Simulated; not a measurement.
Values are calculated unless marked as measured or tabulated.
All-electron atom: Pa in [Rn] 5f2 7s2 6f1 (not the ground configuration).

Level of theory: Dirac Kohn-Sham, PBE, spin-unpolarised, spherical densities, finite nucleus; open shells fill j = l - 1/2 first; Fermi nuclear charge, rms radius 5.6995 fm (a radial shooting solver on a logarithmic mesh with Libxc functionals).

Energy parts (eV):
total: -742496.91
kinetic: 902878.32
electron-nucleus: -1909807.35
Hartree: 277186.22
exchange-correlation: -12754.11

Orbitals (lengths in bohr, moments of r in powers of bohr; r(90%) holds 90 % of the orbital's charge):
| orbital | occ. | eigenvalue (eV) | <r^4> | r(90%) | <r^2> | <r> |
|---|---|---|---|---|---|---|
| 1s1/2 | 2 | -112634.0 | 2.080e-07 | 0.0257 | 0.0002703 | 0.01388 |
| 2s1/2 | 2 | -20954.01 | 0.00002838 | 0.0909 | 0.003988 | 0.05750 |
| 2p1/2 | 2 | -20217.67 | 0.00001626 | 0.0788 | 0.002751 | 0.04661 |
| 2p3/2 | 4 | -16592.70 | 0.00003017 | 0.0922 | 0.003918 | 0.05669 |
| 3s1/2 | 2 | -5272.651 | 0.001010 | 0.221 | 0.02579 | 0.1496 |
| 3p1/2 | 2 | -4933.590 | 0.0008572 | 0.213 | 0.02317 | 0.1406 |
| 3p3/2 | 4 | -4100.886 | 0.001346 | 0.238 | 0.02931 | 0.1588 |
| 3d3/2 | 4 | -3554.480 | 0.0008546 | 0.213 | 0.02203 | 0.1370 |
| 3d5/2 | 6 | -3384.500 | 0.0009730 | 0.220 | 0.02367 | 0.1424 |
| 4s1/2 | 2 | -1336.797 | 0.02065 | 0.467 | 0.1200 | 0.3258 |
| 4p1/2 | 2 | -1183.704 | 0.02107 | 0.470 | 0.1198 | 0.3242 |
| 4p3/2 | 4 | -967.8715 | 0.03182 | 0.521 | 0.1476 | 0.3605 |
| 4d3/2 | 4 | -721.4450 | 0.03370 | 0.531 | 0.1476 | 0.3579 |
| 4d5/2 | 6 | -681.6172 | 0.03781 | 0.546 | 0.1566 | 0.3688 |
| 4f5/2 | 6 | -358.1047 | 0.04149 | 0.559 | 0.1518 | 0.3597 |
| 4f7/2 | 8 | -347.8388 | 0.04389 | 0.567 | 0.1563 | 0.3651 |
| 5s1/2 | 2 | -297.9628 | 0.3824 | 0.965 | 0.5218 | 0.6832 |
| 5p1/2 | 2 | -239.0129 | 0.4632 | 1.01 | 0.5691 | 0.7118 |
| 5p3/2 | 4 | -188.8375 | 0.7068 | 1.13 | 0.7024 | 0.7911 |
| 5d3/2 | 4 | -102.2548 | 1.240 | 1.30 | 0.9038 | 0.8918 |
| 5d5/2 | 6 | -94.8580 | 1.409 | 1.34 | 0.9626 | 0.9204 |
| 5f5/2 | 2 | -7.8327 | 20.37 | 2.52 | 2.961 | 1.540 |
| 5f7/2 | 0 | -7.1170 | 23.77 | 2.62 | 3.167 | 1.589 |
| 6s1/2 | 2 | -50.6704 | 9.326 | 2.15 | 2.551 | 1.512 |
| 6p1/2 | 2 | -33.7785 | 15.23 | 2.43 | 3.210 | 1.691 |
| 6p3/2 | 4 | -25.5442 | 25.63 | 2.77 | 4.144 | 1.920 |
| 6f5/2 | 1 | -0.4222 | 124900 | 23.2 | 298.3 | 16.46 |
| 6f7/2 | 0 | -0.4214 | 125500 | 23.2 | 299.3 | 16.49 |
| 7s1/2 | 2 | -7.8783 | 372.5 | 5.41 | 15.96 | 3.780 |

The highest occupied level is 6f5/2 at -0.422 eV. The configuration is held as typed, so some empty levels lie below it. The electron density at the nucleus is 5.723e+06 e/bohr^3.

Timing: the calculation behind this took 0.27 s of wall time on one thread (processor not recorded).
